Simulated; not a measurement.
Consider the redistribution: `CB(O)[SiH3]` + `OBC(F)Cl` → `OB([SiH3])C(F)Cl` + `CBO`.

Program: an electronic-structure code. Geometries: PBE0-D4/def2-TZVP. ΔE: electronic, gas phase. CBS: MP2 limit from def2 TZ/QZ plus the TZ coupled-cluster correction, frozen cores. DFT in def2-TZVPP. B3LYP here is the variant with VWN-RPA as its local correlation; programs differ in this. One conformer a species, not always the lowest.

`CB(O)[SiH3]`:

```xyz
11

C    -1.258    1.073   -0.076
B     0.006    0.251   -0.490
O     0.524    0.469   -1.727
Si    0.869   -1.112    0.766
H    -2.086    0.402    0.180
H    -1.060    1.651    0.833
H    -1.592    1.758   -0.860
H     1.298   -0.064   -1.927
H     2.063   -1.755    0.135
H    -0.085   -2.198    1.130
H     1.321   -0.475    2.035
```

`OBC(F)Cl`:

Cartesian coordinates in Å:
```
O -1.430 -0.539 -0.798
B -0.342 0.240 -0.748
C 0.551 0.246 0.566
F -0.061 -0.433 1.593
Cl 2.048 -0.616 0.111
H -1.580 -1.023 0.023
H -0.048 0.905 -1.693
H 0.862 1.220 0.947
```

`OB([SiH3])C(F)Cl`:

Z-matrix (Å, degrees):
```
Si
B 1 2.029
H 1 1.487 2 111.2
H 1 1.490 2 108.8 3 -119.5
H 1 1.487 2 110.9 3 121.8
C 2 1.594 1 120.4 3 -164.6
O 2 1.348 1 119.8 3 15.1
F 6 1.362 2 113.4 1 -22.2
Cl 6 1.794 2 103.3 1 95.9
H 6 1.095 2 116.8 1 -148.4
H 7 0.964 2 115.4 1 -179.6
```

`CBO`:

Z-matrix (Å, degrees):
```
C
B 1 1.559
H 1 1.096 2 110.2
H 1 1.092 2 113.4 3 122.1
H 1 1.096 2 110.2 3 -115.8
O 2 1.357 1 119.4 3 -122.1
H 2 1.207 1 121.8 3 57.8
H 6 0.960 2 113.1 1 180.0
```

Question: Is it downhill or uphill in electronic energy at CCSD(T)/CBS, and by how much? (Best estimate.)

Answer: The calculation gave: Uphill: ΔE = +7.3 kJ/mol.

Question: What do these levels give: PBE0-D4, B3LYP-D4, r2SCAN, PBE0, SCS-MP2/def2-TZVPP, CCSD(T)/def2-TZVPP? (Best estimate.)

Answer: The calculation gave: PBE0-D4 7.6, B3LYP-D4 6.2, r2SCAN 8.1, PBE0 8.8, SCS-MP2/def2-TZVPP 6.3, CCSD(T)/def2-TZVPP 6.8 kJ/mol.

Largest T1 diagnostic among the species: 0.013.

Wall-clock times of runs on species here (8 to 11 atoms): PBE0-D4/def2-TZVPP single point (4 runs), 1.2 to 4.1 s each on 2 to 4 threads; B3LYP-D4/def2-TZVPP single point (4 runs), 1.6 to 6 s each on 2 to 4 threads; PBE0-D4/def2-TZVP relaxation (4 runs), 9.5 to 63 s each on 2 to 4 threads; PBE0-D4/def2-TZVP vibrational analysis (3 runs), 39 s to 3.1 min each on 2 threads; CCSD(T)/def2-TZVPP single point (4 runs), 17 s to 4.9 min each on 2 to 4 threads. They ran on various Arm Neoverse and Intel Xeon processors (where recorded). Some hosts were shared with other jobs. The program was a development build.
